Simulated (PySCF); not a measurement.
PySCF job for pyrazole (C3H4N2), SMILES c1cn[nH]c1, PBE/def2-TZVP. Geometry: B3LYP-D3(BJ)/def2-SVP.

```python
import numpy as np
from pyscf import gto, scf, dft, lo
from pyscf.data import radii
from pyscf.prop.polarizability import rks as pol

mol = gto.M(
    atom='''
    C    -0.98853521    0.68491212    0.00000000
    C     0.36625711    1.10420437    0.00000000
    N     1.20220449    0.06906229    0.00000000
    N     0.40449522   -1.00766996    0.00000000
    C    -0.91965779   -0.69813565    0.00000000
    H    -1.88453195    1.30042409    0.00000000
    H     0.76048063    2.12009294    0.00000000
    H     0.82003996   -1.93120836    0.00000000
    H    -1.69127125   -1.46493998    0.00000000
    ''',
    basis='def2-TZVP',
    charge=0,
    spin=0,
    symmetry=True,
    max_memory=1600,
    verbose=4,
)
mf = dft.RKS(mol, xc='pbe').density_fit(auxbasis='def2-universal-jkfit')
mf.grids.level = 3
mf.conv_tol = 1e-10
mf.max_cycle = 100
mf.kernel()
mf.analyze()

# [left out here: the lines that compute and print the populations, bond orders and multipoles]
```

It prints:

```
PySCF version 2.14.0

[INPUT] verbose = 4
[INPUT] num. atoms = 9
[INPUT] num. electrons = 36
[INPUT] charge = 0
[INPUT] spin (= nelec alpha-beta = 2S) = 0
[INPUT] symmetry True subgroup None
[INPUT] Mole.unit = angstrom
[INPUT] Symbol           X                Y                Z      unit          X                Y                Z       unit  Magmom
[INPUT]  1 C     -0.988535210000   0.684912120000   0.000000000000 AA   -1.868060811389   1.294296326195   0.000000000000 Bohr   0.0
[INPUT]  2 C      0.366257110000   1.104204370000   0.000000000000 AA    0.692125629075   2.086643844848   0.000000000000 Bohr   0.0
[INPUT]  3 N      1.202204490000   0.069062290000   0.000000000000 AA    2.271837231822   0.130508813635   0.000000000000 Bohr   0.0
[INPUT]  4 N      0.404495220000  -1.007669960000   0.000000000000 AA    0.764385184496  -1.904220248351   0.000000000000 Bohr   0.0
[INPUT]  5 C     -0.919657790000  -0.698135650000   0.000000000000 AA   -1.737901351423  -1.319285176295   0.000000000000 Bohr   0.0
[INPUT]  6 H     -1.884531950000   1.300424090000   0.000000000000 AA   -3.561249258493   2.457445375887   0.000000000000 Bohr   0.0
[INPUT]  7 H      0.760480630000   2.120092940000   0.000000000000 AA    1.437100113737   4.006395015224   0.000000000000 Bohr   0.0
[INPUT]  8 H      0.820039960000  -1.931208360000   0.000000000000 AA    1.549650935599  -3.649454889870   0.000000000000 Bohr   0.0
[INPUT]  9 H     -1.691271250000  -1.464939980000   0.000000000000 AA   -3.196039464851  -2.768335351126   0.000000000000 Bohr   0.0

nuclear repulsion = 162.819381233143
point group symmetry = Cs
symmetry origin: [1.04984778e-09 2.09969559e-09 0.00000000e+00]
symmetry axis x: [1.00000000e+00 1.99155017e-08 0.00000000e+00]
symmetry axis y: [-1.99155017e-08  1.00000000e+00  0.00000000e+00]
symmetry axis z: [0. 0. 1.]
num. orbitals of irrep A' = 125
num. orbitals of irrep A" = 54
number of shells = 71
number of NR pGTOs = 262
number of NR cGTOs = 179
basis = def2-TZVP
ecp = {}


[settings echo left out]
init E= -226.710492747372
HOMO (A") = -0.28289601248397  LUMO (A") = -0.0701790113101186  gap/eV = 5.78832
cycle= 1 E= -225.960604899312  delta_E= 0.75  |g|= 0.465  |ddm|= 2.45
HOMO (A") = -0.155912257532829  LUMO (A') = -0.00537903247618488  gap/eV = 4.09622
cycle= 2 E= -225.816991254525  delta_E= 0.144  |g|= 0.87  |ddm|= 1.38
HOMO (A") = -0.211759287141381  LUMO (A") = -0.00519456830113113  gap/eV = 5.62091
cycle= 3 E= -226.008134599095  delta_E= -0.191  |g|= 0.208  |ddm|= 0.932
HOMO (A") = -0.22964380128384  LUMO (A") = -0.0262383480528117  gap/eV = 5.53494
cycle= 4 E= -226.017912718953  delta_E= -0.00978  |g|= 0.0615  |ddm|=  0.2
HOMO (A") = -0.224450335902748  LUMO (A") = -0.0215671327670746  gap/eV = 5.52073
cycle= 5 E= -226.018703511726  delta_E= -0.000791  |g|= 0.0198  |ddm|= 0.0541
HOMO (A") = -0.224663454602002  LUMO (A") = -0.0215979390076678  gap/eV = 5.52569
cycle= 6 E= -226.018743748959  delta_E= -4.02e-05  |g|= 0.0143  |ddm|= 0.0206
HOMO (A") = -0.224725320738682  LUMO (A") = -0.0215610096421197  gap/eV = 5.52838
cycle= 7 E= -226.018789349807  delta_E= -4.56e-05  |g|= 0.00253  |ddm|= 0.0124
HOMO (A") = -0.224725269648827  LUMO (A") = -0.0216353626074912  gap/eV = 5.52636
cycle= 8 E= -226.018790839373  delta_E= -1.49e-06  |g|= 0.000667  |ddm|= 0.00235
HOMO (A") = -0.224724338889561  LUMO (A") = -0.0216197825347292  gap/eV = 5.52676
cycle= 9 E= -226.018790954046  delta_E= -1.15e-07  |g|= 4.95e-05  |ddm|= 0.000581
HOMO (A") = -0.224723985960492  LUMO (A") = -0.0216196987931831  gap/eV = 5.52675
cycle= 10 E= -226.018790954582  delta_E= -5.36e-10  |g|= 1.72e-05  |ddm|= 5.55e-05
HOMO (A") = -0.224723446465509  LUMO (A") = -0.0216195988131632  gap/eV = 5.52674
cycle= 11 E= -226.018790954631  delta_E= -4.92e-11  |g|= 9.73e-06  |ddm|= 1.56e-05
HOMO (A") = -0.224724454711022  LUMO (A") = -0.0216199395104234  gap/eV = 5.52676
Extra cycle  E= -226.01879095457  delta_E= 6.14e-11  |g|= 1.97e-05  |ddm|= 1.67e-05
converged SCF energy = -226.01879095457
**** SCF Summaries ****
Total Energy =                        -226.018790954569852
Nuclear Repulsion Energy =             162.819381233143133
One-electron Energy =                 -627.305213645652998
Two-electron Energy =                  238.467041457940041
Two-electron Coulomb Energy =          269.779137257007278
DFT Exchange-Correlation Energy =      -31.312095799067233
HOMO-LUMO gap [eV] =                     5.526755365528444
Wave-function symmetry = A'
occupancy for each irrep:     A'   A"
                              15    3
**** MO energy ****
MO #1 (A' #1), energy= -14.0592488406874 occ= 2
MO #2 (A' #2), energy= -13.997420610122 occ= 2
MO #3 (A' #3), energy= -9.91957527529907 occ= 2
MO #4 (A' #4), energy= -9.8980886619063 occ= 2
MO #5 (A' #5), energy= -9.88105633744252 occ= 2
MO #6 (A' #6), energy= -0.964963701706655 occ= 2
MO #7 (A' #7), energy= -0.744695297775184 occ= 2
MO #8 (A' #8), energy= -0.70823516020177 occ= 2
[...]
pop of  0 C 4s            0.00033
pop of  0 C 5s            0.00005
pop of  0 C 2px           1.07140
pop of  0 C 2py           1.03034
pop of  0 C 2pz           1.09138
pop of  0 C 3px           0.00425
pop of  0 C 3py           0.00503
pop of  0 C 3pz           0.00330
pop of  0 C 4px           0.00093
pop of  0 C 4py           0.00086
pop of  0 C 4pz           0.00023
pop of  0 C 3dxy          0.00059
pop of  0 C 3dyz          0.00050
pop of  0 C 3dz^2         0.00229
pop of  0 C 3dxz          0.00059
pop of  0 C 3dx2-y2       0.00170
pop of  0 C 4dxy          0.00060
pop of  0 C 4dyz          0.00008
pop of  0 C 4dz^2         0.00020
pop of  0 C 4dxz          0.00010
pop of  0 C 4dx2-y2       0.00018
pop of  0 C 4f-3          0.00087
pop of  0 C 4f-2          0.00007
pop of  0 C 4f-1          0.00049
pop of  0 C 4f+0          0.00036
pop of  0 C 4f+1          0.00067
pop of  0 C 4f+2          0.00004
pop of  0 C 4f+3          0.00010
pop of  1 C 1s            1.99985
pop of  1 C 2s            0.98231
pop of  1 C 3s            0.00579
pop of  1 C 4s            0.00079
pop of  1 C 5s            0.00011
pop of  1 C 2px           0.96908
pop of  1 C 2py           1.03069
pop of  1 C 2pz           1.04890
pop of  1 C 3px           0.00955
pop of  1 C 3py           0.00570
pop of  1 C 3pz           0.00258
pop of  1 C 4px           0.00056
pop of  1 C 4py           0.00087
pop of  1 C 4pz           0.00018
pop of  1 C 3dxy          0.00168
pop of  1 C 3dyz          0.00132
pop of  1 C 3dz^2         0.00211
pop of  1 C 3dxz          0.00132
pop of  1 C 3dx2-y2       0.00222
pop of  1 C 4dxy          0.00044
pop of  1 C 4dyz          0.00006
pop of  1 C 4dz^2         0.00020
pop of  1 C 4dxz          0.00004
pop of  1 C 4dx2-y2       0.00040
pop of  1 C 4f-3          0.00026
pop of  1 C 4f-2          0.00002
pop of  1 C 4f-1          0.00089
pop of  1 C 4f+0          0.00042
pop of  1 C 4f+1          0.00044
pop of  1 C 4f+2          0.00006
pop of  1 C 4f+3          0.00066
pop of  2 N 1s            1.99989
pop of  2 N 2s            1.46787
pop of  2 N 3s            0.01147
pop of  2 N 4s            0.00044
pop of  2 N 5s            0.00004
pop of  2 N 2px           1.49778
pop of  2 N 2py           0.99212
pop of  2 N 2pz           1.22700
pop of  2 N 3px           0.00771
pop of  2 N 3py           0.00626
pop of  2 N 3pz           0.00330
pop of  2 N 4px           0.00071
pop of  2 N 4py           0.00035
pop of  2 N 4pz           0.00010
pop of  2 N 3dxy          0.00417
pop of  2 N 3dyz          0.00112
pop of  2 N 3dz^2         0.00373
pop of  2 N 3dxz          0.00287
pop of  2 N 3dx2-y2       0.00148
pop of  2 N 4dxy          0.00012
pop of  2 N 4dyz          0.00001
pop of  2 N 4dz^2         0.00033
pop of  2 N 4dxz          0.00005
pop of  2 N 4dx2-y2       0.00018
pop of  2 N 4f-3          0.00005
pop of  2 N 4f-2          0.00000
pop of  2 N 4f-1          0.00018
pop of  2 N 4f+0          0.00015
pop of  2 N 4f+1          0.00030
pop of  2 N 4f+2          0.00006
pop of  2 N 4f+3          0.00049
pop of  3 N 1s            1.99990
pop of  3 N 2s            1.19974
pop of  3 N 3s            0.00435
pop of  3 N 4s            0.00091
pop of  3 N 5s            0.00004
pop of  3 N 2px           1.13770
pop of  3 N 2py           1.16418
pop of  3 N 2pz           1.51483
pop of  3 N 3px           0.00566
pop of  3 N 3py           0.00351
pop of  3 N 3pz           0.00601
pop of  3 N 4px           0.00029
pop of  3 N 4py           0.00073
pop of  3 N 4pz           0.00013
pop of  3 N 3dxy          0.00165
pop of  3 N 3dyz          0.00158
pop of  3 N 3dz^2         0.00272
pop of  3 N 3dxz          0.00161
pop of  3 N 3dx2-y2       0.00266
pop of  3 N 4dxy          0.00024
pop of  3 N 4dyz          0.00018
pop of  3 N 4dz^2         0.00030
pop of  3 N 4dxz          0.00001
pop of  3 N 4dx2-y2       0.00014
pop of  3 N 4f-3          0.00015
pop of  3 N 4f-2          0.00001
pop of  3 N 4f-1          0.00065
pop of  3 N 4f+0          0.00042
pop of  3 N 4f+1          0.00043
pop of  3 N 4f+2          0.00002
pop of  3 N 4f+3          0.00079
pop of  4 C 1s            1.99985
pop of  4 C 2s            0.98837
pop of  4 C 3s            0.00439
pop of  4 C 4s            0.00046
pop of  4 C 5s            0.00008
pop of  4 C 2px           0.93436
pop of  4 C 2py           1.06579
pop of  4 C 2pz           1.07998
pop of  4 C 3px           0.00610
pop of  4 C 3py           0.00475
pop of  4 C 3pz           0.00331
pop of  4 C 4px           0.00119
pop of  4 C 4py           0.00084
pop of  4 C 4pz           0.00019
pop of  4 C 3dxy          0.00080
pop of  4 C 3dyz          0.00136
pop of  4 C 3dz^2         0.00216
pop of  4 C 3dxz          0.00156
pop of  4 C 3dx2-y2       0.00194
pop of  4 C 4dxy          0.00068
pop of  4 C 4dyz          0.00013
pop of  4 C 4dz^2         0.00017
pop of  4 C 4dxz          0.00008
pop of  4 C 4dx2-y2       0.00015
pop of  4 C 4f-3          0.00059
pop of  4 C 4f-2          0.00009
pop of  4 C 4f-1          0.00070
pop of  4 C 4f+0          0.00041
pop of  4 C 4f+1          0.00058
pop of  4 C 4f+2          0.00002
pop of  4 C 4f+3          0.00034
pop of  5 H 1s            0.85757
pop of  5 H 2s            0.00484
pop of  5 H 3s            0.00282
pop of  5 H 2px           0.00049
pop of  5 H 2py           0.00029
pop of  5 H 2pz           0.00024
pop of  6 H 1s            0.85791
pop of  6 H 2s            0.00557
pop of  6 H 3s            0.00297
pop of  6 H 2px           0.00023
pop of  6 H 2py           0.00068
pop of  6 H 2pz           0.00020
pop of  7 H 1s            0.72278
pop of  7 H 2s            0.00777
pop of  7 H 3s            0.00513
pop of  7 H 2px           0.00031
pop of  7 H 2py           0.00046
pop of  7 H 2pz           0.00114
pop of  8 H 1s            0.85408
pop of  8 H 2s            0.00532
pop of  8 H 3s            0.00307
pop of  8 H 2px           0.00050
pop of  8 H 2py           0.00038
pop of  8 H 2pz           0.00029
 [note: PySCF takes these on meta-Lowdin orbitals]
 ** Mulliken atomic charges  **
charge of    0C =     -0.21219
charge of    1C =     -0.06949
charge of    2N =     -0.23033
charge of    3N =     -0.05151
charge of    4C =     -0.10144
charge of    5H =      0.13375
charge of    6H =      0.13244
charge of    7H =      0.26241
charge of    8H =      0.13636
Dipole moment(X, Y, Z, Debye): -1.53696, -1.62165,  0.00000
Mulliken charges [-0.1289 -0.1288 -0.1773 -0.0386 -0.1119  0.1192  0.1083  0.2302  0.128 ] spin [0. 0. 0. 0. 0. 0. 0. 0. 0.]
lowdin charges [-0.2131 -0.2796  0.0224  0.125  -0.2451  0.139   0.1329  0.1834  0.1351] spin [0. 0. 0. 0. 0. 0. 0. 0. 0.]
meta_lowdin charges [-0.2122 -0.0695 -0.2303 -0.0515 -0.1014  0.1337  0.1324  0.2624  0.1364] spin [0. 0. 0. 0. 0. 0. 0. 0. 0.]
IAO charges [-0.2463 -0.0813 -0.2475 -0.0994 -0.1175  0.1637  0.1625  0.2993  0.1665] spin [0. 0. 0. 0. 0. 0. 0. 0. 0.]
bond order C1-C2: Mayer 1.368, Wiberg (Lowdin) 1.530
bond order C1-N3: Mayer 0.006, Wiberg (Lowdin) 0.250
bond order C2-N3: Mayer 1.669, Wiberg (Lowdin) 1.893
bond order C1-N4: Mayer 0.025, Wiberg (Lowdin) 0.277
bond order C2-N4: Mayer 0.061, Wiberg (Lowdin) 0.327
bond order N3-N4: Mayer 1.169, Wiberg (Lowdin) 1.564
bond order C1-C5: Mayer 1.526, Wiberg (Lowdin) 1.691
bond order C2-C5: Mayer 0.056, Wiberg (Lowdin) 0.332
bond order N3-C5: Mayer 0.156, Wiberg (Lowdin) 0.304
bond order N4-C5: Mayer 1.268, Wiberg (Lowdin) 1.574
bond order C1-H6: Mayer 0.950, Wiberg (Lowdin) 0.853
bond order C2-H7: Mayer 0.973, Wiberg (Lowdin) 0.865
bond order N4-H8: Mayer 0.914, Wiberg (Lowdin) 0.881
bond order C5-H9: Mayer 0.945, Wiberg (Lowdin) 0.866
dipole / D [-1.537  -1.6216  0.    ] traceless quadrupole (Buckingham) / D A [[-3.8031 -1.3071  0.    ]
 [-1.3071  9.7064  0.    ]
 [ 0.      0.     -5.9034]]
ESP charges [-0.3368  0.1641 -0.4609  0.0682 -0.1576  0.1859  0.1047  0.2715  0.1609]
Isotropic polarizability 46.0643623245
Polarizability anisotropy 24.5666702162
 [note: both in bohr^3; PySCF takes the anisotropy from the diagonal elements alone, leaving out the xy element, here 1.18]
```

The calculation finished and met its thresholds.
